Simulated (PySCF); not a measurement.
## Finite-field polarisability of Mn²⁺ (manganese, charge +2)

[Ar] 3d5, high-spin 6S determinant. All numbers are calculated (PySCF 2.14, no relativity, point nucleus, in dyall-av2z (16s12p7d2f, 101 functions)). Frozen: [Ar]. Energy changes in a uniform field (μhartree):

```json
{"axis": "x", "F (au)": "0.008", "HF": "-99.627", "MP2": "-105.882", "CCSD": "-106.332", "CCSD(T)": "-106.855"}
{"axis": "x", "F (au)": "0.016", "HF": "-398.718", "MP2": "-423.795", "CCSD": "-425.603", "CCSD(T)": "-427.702"}
```

Q: Derive α along x at CCSD(T) from the two fields.

A: With ΔE = −αF²/2 − γF⁴/24, α = −(16 ΔE(F) − ΔE(2F))/(6F²) = 3.338 bohr³.

Q: And the mean polarisability at each level?

A: HF 3.113, MP2 3.308, CCSD 3.322, CCSD(T) 3.338 bohr³.

A double-zeta set is small for polarisabilities.
